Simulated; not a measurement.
Ideal-gas functions of F2GeHO (`[O][GeH]([F])[F]`) radical at 298.15 K and 1 bar, from a frequency run at PBE0-D4/def2-TZVP.

Molar mass 127.61 g/mol, point group Cs (symmetry number 1), electronic degeneracy 2, moments of inertia 84.932, 86.333, 139.974 u Å². Harmonic wavenumbers (cm⁻¹, unscaled): 189, 229, 259, 670, 675, 718, 749, 750, 2240.

Use S(trans) = R[1.5 ln M + 2.5 ln T − 1.1517]; rotational temperatures θ = 24.2544 K / I; S(rot) = R[ln(√π/σ · √(T³/θAθBθC)) + 1.5]; for each mode x = 1.438777 ν̃/T, S = R[x/(eˣ − 1) − ln(1 − e⁻ˣ)] and H = RT x/(eˣ − 1); 1 cm⁻¹ = 0.0119627 kJ/mol; R = 8.31446 J/(mol·K).

Q: By hand: the entropy, in J/(mol·K).

A: Translation 169.3. Rotation: θ = 0.2856, 0.2809, 0.1733 K, giving 106.1. Vibration, mode by mode: 9.36, 7.89, 6.98, 1.44, 1.41, 1.19, 1.06, 1.05, 0.00, in all 30.4. Electronic 5.8. Sum 311.6 J/(mol·K).

Q: By hand: H − E and G − E in kJ/mol, counted from the electronic energy.

A: Zero-point energy ½ × 6479 × 0.0119627 = 38.8; thermal vibration 5.5; translation, rotation and pV give 4 RT = 9.9. H − E = 54.2 kJ/mol, and G − E = 54.2 − 298.15 × 311.6/1000 = -38.7 kJ/mol.

Vibration gives 10 % of the entropy.

Wall-clock times of runs on this molecule (5 atoms): PBE0-D4/def2-TZVP relaxation, 27 s; PBE0-D4/def2-TZVP vibrational analysis, 48 s. They ran on 4 threads of Intel Xeon Platinum 8488C. The hosts were shared with other jobs. The program was a development build.
